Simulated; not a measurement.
Computed with an electronic-structure code on PBE0-D4/def2-TZVP structures; ΔE is electronic, products minus reactants. CCSD(T)/CBS is the MP2 limit (def2-TZVPP, def2-QZVPP) plus CCSD(T) − MP2 in def2-TZVPP, frozen cores. This one scheme is used for every species. Functionals use def2-TZVPP. Triplets are unrestricted, without spin–orbit coupling. Elements past krypton have def2 core potentials. For Sn outer-core shells are correlated without core-valence functions, which leaves a few kJ/mol of doubt a bond. Each species was taken in one conformer, which may not be the lowest.

Consider the formal loss of a carbene: `ClC[SiH2][SnH3]` → `[CH2]` (triplet) + `Cl[SiH2][SnH3]`.

`ClC[SiH2][SnH3]`:

Z-matrix (Å, degrees):
```
C
Si 1 1.891
Cl 1 1.786 2 109.4
H 1 1.090 2 111.8 3 -118.9
H 1 1.090 2 112.0 3 119.0
Sn 2 2.562 1 109.5 3 54.4
H 2 1.491 1 108.1 3 175.6
H 2 1.486 1 108.6 3 -66.8
H 6 1.708 2 109.6 1 40.8
H 6 1.704 2 111.8 1 -79.9
H 6 1.709 2 110.4 1 159.7
```

`[CH2]` (triplet):

```xyz
3

C     0.264    0.067   -0.047
H    -0.136   -0.598   -0.797
H    -0.128    0.531    0.845
```

`Cl[SiH2][SnH3]`:

Z-matrix (Å, degrees):
```
Si
Sn 1 2.563
Cl 1 2.065 2 109.3
H 1 1.484 2 111.7 3 -118.9
H 1 1.484 2 111.7 3 118.9
H 2 1.708 1 110.2 3 179.5
H 2 1.705 1 110.0 3 -60.6
H 2 1.705 1 110.0 3 59.6
```

| level | ΔE (kJ/mol) | difference from CCSD(T)/CBS |
| --- | --- | --- |
| PBE-D4 | 324.1 | 10.7 |
| r2SCAN-D4 | 287.9 | -25.5 |
| PBE | 315.7 | 2.3 |
| r2SCAN | 285.6 | -27.8 |
| RPA@PBE/def2-TZVPP | 301.5 | -11.9 |
| CCSD/def2-SVP | 284.1 | -29.3 |
| CCSD(T)/def2-TZVPP | 302.8 | -10.6 |
| HF/def2-QZVPP | 153.1 | -160.3 |
| SCS-MP2/def2-QZVPP | 320.5 | 7.1 |
| HF/CBS(def2) | 153.1 | -160.3 |
| CCSD(T)/CBS | 313.4 | 0 |

Largest T1 diagnostic among the species: 0.012.

In def2-TZVPP, CCSD(T) changes the Hartree–Fock value by +149.4 kJ/mol (the triples alone add +13.6 kJ/mol) and MP2 changes it by +158.7 kJ/mol. At CCSD(T), def2-SVP lies −19.1 kJ/mol from the extrapolated value and def2-TZVPP −10.6 kJ/mol.

CCSD(T)/CBS has its own doubt, a few kJ/mol and more with outer-core shells, so smaller differences from it don't rank the levels.

Wall times of runs on species here (3 to 11 atoms): PBE-D4/def2-TZVPP single point (3 runs), 0.5 to 3.2 s each; CCSD(T)/def2-SVP single point (3 runs), 0.46 to 10 s each; r2SCAN-D4/def2-TZVPP single point (3 runs), 0.91 to 7 s each; MP2/def2-QZVPP single point (2 runs), 19 s each; PBE0-D4/def2-TZVP relaxation (3 runs), 2.4 to 28 s each; PBE0-D4/def2-TZVP vibrational analysis (3 runs), 1.9 s to 4.1 min each. They ran on 2 to 4 threads of various AMD EPYC and Arm Neoverse processors (where recorded). Some hosts were shared, so the times are rough. The program was a development build.
